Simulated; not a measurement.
`[CH3][Zn][CH2]O` and `[CH3][Zn][CH2]F` differ in one atom or group.

PBE0-D4/def2-TZVP geometries, multiplicity 1. Each molecule was computed in one conformer, which needn't be the lowest.

Scalar relativity is left out up to krypton.

```tsv
property	`[CH3][Zn][CH2]O`
HOMO–LUMO gap (PBE0/def2-TZVPP) / eV	5.96
size of the dipole moment (PBE/def2-TZVPP) / D	1.41
LUMO energy (PBE0/def2-TZVPP) / eV	-0.35
size of the dipole moment (ωB97M-V/def2-TZVPP) / D	1.58
HOMO energy (B3LYP/def2-TZVPP) / eV	-6.12
LUMO energy (PBE/def2-TZVPP) / eV	-1.11
```

Q: What does the change do to each property? (Estimate.)

A: the program gave:
```json
{"property": "HOMO–LUMO gap (PBE0/def2-TZVPP) / eV", "`[CH3][Zn][CH2]F`": "6.71", "shift": "0.75"}
{"property": "size of the dipole moment (PBE/def2-TZVPP) / D", "`[CH3][Zn][CH2]F`": "1.70", "shift": "0.29"}
{"property": "LUMO energy (PBE0/def2-TZVPP) / eV", "`[CH3][Zn][CH2]F`": "-0.38", "shift": "-0.03"}
{"property": "size of the dipole moment (ωB97M-V/def2-TZVPP) / D", "`[CH3][Zn][CH2]F`": "1.88", "shift": "0.30"}
{"property": "HOMO energy (B3LYP/def2-TZVPP) / eV", "`[CH3][Zn][CH2]F`": "-6.89", "shift": "-0.77"}
{"property": "LUMO energy (PBE/def2-TZVPP) / eV", "`[CH3][Zn][CH2]F`": "-1.16", "shift": "-0.05"}
```

Dipoles are sizes alone; their direction can turn.

B3LYP here is the variant with VWN-RPA as its local correlation; programs differ in this.

Positive LUMOs are unbound, so they and the gaps depend on the basis.

Wall times of runs on species here (9 to 10 atoms): PBE0-D4/def2-TZVPP single point (2 runs), 1.7 to 3 s each; wB97M-V/def2-TZVPP single point (2 runs), 6.5 to 12 s each; PBE0-D4/def2-TZVP relaxation (2 runs), 12 to 20 s each. They ran on 4 threads of Arm Neoverse V1 or Intel Xeon 6975P-C. The hosts were shared, and the program was a development build.
